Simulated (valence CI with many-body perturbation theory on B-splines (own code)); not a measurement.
Sg⁸³⁺: what each term of the Hamiltonian does

Computed by configuration interaction combined with many-body perturbation theory (CI+MBPT): five valence electrons over a frozen Dirac-Fock core [Ar], radial functions for each j: 7 s, 7 p, 8 d, 6 f, 4 g, 1 h, with the one-electron correlation potential Σ1, the two-electron term Σ2, the three-electron term Σ3, Breit, model QED; selected CI, second order for the rest (own B-spline code, finite nucleus).

The last digits are not significant, and no measured levels were compared; by estimate large intervals hold to a few tenths of a per cent, small ones and those within an open d or f shell to about a per cent. The list stops below the first excitations out of the core. Only levels of the ground parity were solved; by the run's estimate the other parity begins above the list, which can be wrong where configurations are misplaced.

Each rung adds one term. CI alone is the Dirac-Coulomb CI over the frozen core; QED comes last and gives the full result, which names the levels. Energies are above (3d3/2^4 3d5/2) J=5/2 on the same rung, in eV.

Levels are named by their leading jj configuration (3d3/2^4 stands for four electrons in 3d with j = 3/2), which in mixed levels can hold well under half, so a name can repeat and another be missing. Letters in brackets count levels of one name in rising energy.

```
                      Level  CI alone    + Σ1    + Σ2    + Σ3  + Breit    Full
(3d3/2^3 3d5/2^2) J=5/2 [a]    368.94  369.79  371.20  371.38   365.07  365.93
   (3d3/2^3 3d5/2^2) J=11/2    390.99  391.85  393.38  393.33   379.17  380.03
(3d3/2^3 3d5/2^2) J=7/2 [a]    387.16  388.01  389.24  389.38   380.43  381.29
    (3d3/2^3 3d5/2^2) J=3/2    389.71  390.56  391.51  391.53   385.86  386.72
    (3d3/2^3 3d5/2^2) J=9/2    399.98  400.84  402.03  402.11   391.02  391.88
(3d3/2^3 3d5/2^2) J=5/2 [b]    406.14  407.00  407.75  407.96   399.21  400.07
(3d3/2^3 3d5/2^2) J=7/2 [b]    412.60  413.45  414.25  414.26   405.22  406.08
```

How does the ionisation energy move along the ladder, and which term matters most?

CI alone 11704, + Σ1 11706, + Σ2 11718, + Σ3 11718, + Breit 11709, + QED 11709 eV. The largest step is Σ2, 12 eV. NIST lists 11710 ± 190 eV (theoretical).

Timing: the calculation behind this took 75 s (wall time) on one thread of Arm Neoverse V1. The host was shared, so the time is rough.
